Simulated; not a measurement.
Results of a calculation; reference values are marked as such.
Am, configuration [Hg] 5f7 6p5 7s2 6d1 (not the ground configuration). Level of theory: Dirac Kohn-Sham, LDA (Slater exchange, Perdew-Wang correlation), spin-unpolarised, spherical densities, point nucleus; open shells fill j = l - 1/2 first (a radial shooting solver on a logarithmic mesh with Libxc functionals). Some entries of the table are withheld. Estimate them.

orbital  occ.  eigenvalue (Ry)  <r> (bohr)  <r^2> (bohr^2)
1s1/2       2        -9205.474     0.01300       0.0002384
2s1/2       2        -1740.447     0.05374        0.003495
2p1/2       2        -1679.818     0.04333        0.002392
2p3/2       4        -1349.483     0.05399        0.003554
3s1/2       2        -443.8095      0.1402         0.02265
3p1/2       2        -416.2929      0.1314         0.02028
3p3/2       4        -339.5364      0.1506         0.02637
3d3/2       4        -296.5764      0.1296         0.01970
3d5/2       6        -281.2936      0.1351         0.02131
4s1/2       2        -115.1326      0.3038          0.1044
4p1/2       2        -102.6394      0.3016          0.1037
4p3/2       4        -82.28387      0.3391          0.1306
4d3/2       4              (1)      0.3343          0.1288
4d5/2       6              (2)      0.3454          0.1372
4f5/2       6        -32.91719      0.3314          0.1283
4f7/2       8        -31.92620      0.3368          0.1323
5s1/2       2        -25.95784      0.6262          0.4387
5p1/2       2        -20.98433      0.6490          0.4733
5p3/2       4        -15.94961      0.7295          0.5976
5d3/2       4         -8.70725      0.8096          0.7448
5d5/2       6         -7.96013      0.8379          0.7979
6s1/2       2         -3.87126       1.384           2.142
6p1/2       2         -2.42458       1.549           2.701
6p3/2       3         -1.62673       1.809           3.696
5f5/2       6         -0.36640       1.314             (3)
7s1/2       2         -0.33571       3.881           17.06
5f7/2       1         -0.28013       1.367             (4)
6d3/2       1         -0.18124       3.113           11.73
6d5/2       0         -0.14257       3.373           13.85

Answer. 
(1) 4d3/2 eigenvalue (Ry): -62.58057
(2) 4d5/2 eigenvalue (Ry): -58.88036
(3) 5f5/2 <r^2> (bohr^2): 2.173
(4) 5f7/2 <r^2> (bohr^2): 2.384

Cost: the calculation behind this took 0.3 s of wall time on one thread (processor not recorded).
